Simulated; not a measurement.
Values are calculated unless marked as measured or tabulated.
Rn II, 85 electrons, occupied as [Hg] 6p5.

Code: a radial shooting solver on a logarithmic mesh with Libxc functionals. Model: Dirac Kohn-Sham, PBE, spin-unpolarised, spherical densities, finite nucleus; open shells are shared between the two j in proportion to 2j + 1; Fermi nuclear charge, rms radius 5.6915 fm.

Energy parts (Ry):
part                        energy
total                  -47223.0962
kinetic                 55938.9973
electron-nucleus      -120245.0663
Hartree                 17930.8965
exchange-correlation     -847.9237

Orbitals (lengths in bohr, moments of r in powers of bohr):
| orbital | occ. | eigenvalue (Ry) | <r> | small-component weight |
|---|---|---|---|---|
| 1s1/2 | 2 | -7229.664 | 0.01505 | 1.09e-01 |
| 2s1/2 | 2 | -1315.882 | 0.06253 | 2.53e-02 |
| 2p1/2 | 2 | -1266.785 | 0.05103 | 2.55e-02 |
| 2p3/2 | 4 | -1064.631 | 0.06045 | 2.21e-02 |
| 3s1/2 | 2 | -323.1856 | 0.1626 | 8.60e-03 |
| 3p1/2 | 2 | -300.7463 | 0.1532 | 8.56e-03 |
| 3p3/2 | 4 | -255.0257 | 0.1703 | 7.57e-03 |
| 3d3/2 | 4 | -218.3381 | 0.1475 | 7.46e-03 |
| 3d5/2 | 6 | -208.7648 | 0.1526 | 7.20e-03 |
| 4s1/2 | 2 | -77.55037 | 0.3565 | 3.03e-03 |
| 4p1/2 | 2 | -67.62828 | 0.3563 | 2.93e-03 |
| 4p3/2 | 4 | -56.13661 | 0.3915 | 2.55e-03 |
| 4d3/2 | 4 | -40.01618 | 0.3924 | 2.34e-03 |
| 4d5/2 | 6 | -37.87489 | 0.4034 | 2.25e-03 |
| 4f5/2 | 6 | -16.83470 | 0.4044 | 1.90e-03 |
| 4f7/2 | 8 | -16.31721 | 0.4102 | 1.86e-03 |
| 5s1/2 | 2 | -15.42985 | 0.7698 | 8.82e-04 |
| 5p1/2 | 2 | -11.83121 | 0.8115 | 7.93e-04 |
| 5p3/2 | 4 | -9.42984 | 0.8954 | 6.69e-04 |
| 5d3/2 | 4 | -4.26116 | 1.057 | 4.82e-04 |
| 5d5/2 | 6 | -3.93582 | 1.091 | 4.55e-04 |
| 6s1/2 | 2 | -2.24698 | 1.841 | 1.73e-04 |
| 6p1/2 | 1.66667 | -1.38451 | 2.150 | 1.25e-04 |
| 6p3/2 | 3.33333 | -1.09367 | 2.436 | 9.62e-05 |

The highest occupied level is 6p3/2 at -14.880 eV. For comparison, the ionisation energy in NIST's Atomic Spectra Database is 19.0 eV (theoretical). In exact Kohn-Sham theory the highest level is minus the ionisation energy, but local and semilocal functionals leave it too shallow, through self-interaction and a potential that decays too fast; potentials with the right tail come closer. The electron density at the nucleus is 3.76e+06 e/bohr^3.

Beside tabulated values, note that spin-unpolarised runs miss the spin-polarisation part of the exchange energy of open shells.

Run time: the calculation behind this took 0.16 s of wall time on one thread (processor not recorded).
